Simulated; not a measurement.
Input file for `C/C=C(\C)Br`:

```yaml
crystal:
  periodic: [false, false, false]
  atoms:
    - {symbol: C, position_ang: [-1.235552, -0.388839, 1.048061]}
    - {symbol: C, position_ang: [-0.501442, 0.756090, 0.437334]}
    - {symbol: C, position_ang: [0.510205, 0.671645, -0.416871]}
    - {symbol: C, position_ang: [1.163339, -0.539343, -0.978123]}
    - {symbol: Br, position_ang: [1.285838, 2.293235, -1.057230]}
    - {symbol: H, position_ang: [-2.299350, -0.337697, 0.796009]}
    - {symbol: H, position_ang: [-0.860252, -1.359421, 0.726232]}
    - {symbol: H, position_ang: [-1.168564, -0.346015, 2.139589]}
    - {symbol: H, position_ang: [-0.837537, 1.746266, 0.728426]}
    - {symbol: H, position_ang: [2.226188, -0.556030, -0.723965]}
    - {symbol: H, position_ang: [1.092231, -0.544630, -2.068712]}
    - {symbol: H, position_ang: [0.701898, -1.450459, -0.596751]}
basis:
  gaussian: {orbitals: def2-TZVPP}
correlation: {method: ccsd_t}
```

```sh
$ dft run in.yaml --threads 4 --pin off --events-out ev --progress --plain --max-ram 10444MiB
```

Log, shortened:

```
Functional definition: HF
1626 factors; integrals over basis functions are off by at most 1.0e-3 eV
mean field evaluation 1: about -74229.1093 eV, gradient 3.4e1 eV
mean field evaluation 2: about -74229.3629 eV, gradient 3.4e1 eV
mean field evaluation 4: about -74232.6890 eV, gradient 4.1e0 eV
mean field evaluation 8: about -74232.7554 eV, gradient 3.0e-1 eV
mean field -74232.75618605 eV, -2728.0034730682 hartree, gradient 6.5e-6 eV, S^2 0.000000; 0 other end points of the search recorded, 0 dependent functions left out
13 core orbitals not correlated: weight in the atoms' cores, before any rotation towards them, 1.000 or more for the frozen orbitals, at most 0.000 for the correlated occupied ones
reference -74232.75618605 eV, -2728.0034730682 hartree; 20, 20 occupied and 237, 237 virtual orbitals, 1626 factors
second order -25.97279719 eV of doubles, -0.00000000 eV of singles
cycle   1  -26.29591030 eV  change   -3.2e-1 eV  update   1.0e-1
cycle   2  -26.93521783 eV  change   -6.4e-1 eV  update   3.0e-2
cycle   3  -27.04855520 eV  change   -1.1e-1 eV  update   1.4e-2
cycle   4  -27.04144168 eV  change    7.1e-3 eV  update   3.5e-3
cycle   5  -27.04285226 eV  change   -1.4e-3 eV  update   1.4e-3
cycle   6  -27.04321020 eV  change   -3.6e-4 eV  update   3.3e-4
cycle   7  -27.04311161 eV  change    9.9e-5 eV  update   1.4e-4
cycle   8  -27.04310577 eV  change    5.8e-6 eV  update   4.1e-5
perturbative correction -1.13174738 eV, -0.0415909491 hartree
Total energy: -74260.93103920 eV, -2729.0388798238 hartree
```

It took 6.3 min on 4 threads of an Arm Neoverse V1 on a shared host, with 7.5 GiB of host memory at the peak.

The correlation energy is -28.175 eV, 4.0 % of it from (T); the T1 diagnostic reads 0.0089.
